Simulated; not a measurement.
Reactions of `[CH3][Al]([Cl])[Cl]`.

Computed with an electronic-structure code on PBE0-D4/def2-TZVP structures; ΔE is electronic, products minus reactants. CCSD(T)/CBS adds triple-zeta CCSD(T) − MP2 to the extrapolated MP2 energy (def2 sets, frozen cores). This one scheme is used for every species. Double bonds are as drawn, so ΔE can hold a change between cis and trans. Elements past krypton have def2 core potentials. For Br, Ga, In outer-core shells are correlated without core-valence functions, which leaves a few kJ/mol of doubt a bond. Scalar relativity is left out up to krypton. One conformer a species, not always the lowest.

Question: Order these by ΔE at CCSD(T)/CBS, lowest first. (Estimate.)
A. `[CH3][Al]([Cl])[Cl]` + `CCO` → `CC[O][Al]([Cl])[Cl]` + CH₄
B. `[CH3][Al]([Cl])[Cl]` + `BN[SiH2]O` → `BN[SiH2]OC` + `[Cl][AlH][Cl]`
C. `[CH3][Al]([Cl])[Cl]` + `C[S][Al]([CH3])[Cl]` → `[CH3][Al]([CH3])[Cl]` + `C[S][Al]([Cl])[Cl]`
D. `[CH3][Al]([Cl])[Cl]` + CH₃NH₂ → `C[NH][Al]([Cl])[Cl]` + CH₄
E. `[CH3][Al]([Cl])[Cl]` + `COB1C[SiH2]1` → `C[O][Al]([Cl])[Cl]` + `CB1C[SiH2]1`
F. `[CH3][Al]([Cl])[Cl]` + `F/C=[C](/F)[GaH2]` → `[CH3][Al]([Cl])[GaH2]` + `F/C=C(\F)Cl`
G. `[CH3][Al]([Cl])[Cl]` + `[Br][InH2]` → `[Cl][Al]([Cl])[Br]` + `[CH3][InH2]`

Answer: A (-130.7 kJ/mol), D (-92.5 kJ/mol), E (+2.9 kJ/mol), C (+12.3 kJ/mol), G (+25.4 kJ/mol), B (+111.9 kJ/mol), F (+217.9 kJ/mol).

Largest T1 diagnostic: 0.014, for `COB1C[SiH2]1`.

Wall-clock times of runs on species here: PBE0-D4/def2-TZVP vibrational analysis (19 runs), 1.7 s to 4.3 min each. They ran on 2 to 4 threads of various AMD EPYC, Arm Neoverse and Intel Xeon processors (where recorded), plus one NVIDIA H100 GPU for one of the runs. Some shared hosts and GPUs; development build.
